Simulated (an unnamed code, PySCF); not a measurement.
Molecule: H$_{2}$F$_{3}$ (charge -1, singlet). It need not be the lowest isomer of its formula. SMILES: F.F.[F-]
Structure (B3LYP-D3(BJ)/def2-TZVP (unnamed code) minimum search):
```xyz
5

F      0.0970    -0.2137    -0.6592
F      1.9022    -0.5128     0.8275
H      1.1183    -0.3785     0.1986
F     -2.0018     0.7322    -0.1507
H     -1.0951     0.3274    -0.3560
```
Charge -1, spin multiplicity 1.

Wanted: vertical ionisation energy (to the doublet state of charge +0; each state is the SCF solution reached for its spin; for the doublet the Hartree-Fock reference is unstable and T1 is 0.029), in eV. Cores are frozen in the correlated levels unless marked. UHF or UKS for open shells. Spin-orbit coupling is left out. No relativistic terms. Anions need diffuse functions: aug- sets have them; def2-D sets add few. 

| level | program | vertical ionisation energy (eV) |
|---|---|---|
| SVWN5/def2-TZVPD | unnamed code | 6.64 |
| PBE/def2-TZVPD | unnamed code | 6.33 |
| B3LYP/def2-TZVPD | unnamed code | 7.14 |
| PBE0/def2-TZVPD | unnamed code | 7.16 |
| BHLYP/def2-TZVPD | unnamed code | 7.46 |
| wB97M-V/def2-TZVPD | unnamed code | 7.50 |
| B2PLYP/def2-TZVPD | unnamed code | 7.59 |
| RI-MP2/aug-cc-pVTZ | unnamed code | 8.19 |
| CCSD/aug-cc-pVDZ | unnamed code | 7.69 |

For comparison, minus the highest occupied orbital energy (PySCF): 3.28 eV at TPSSh/def2-TZVPD, 9.43 eV at HF/def2-TZVPD, 5.44 eV at MN15/def2-TZVPD.
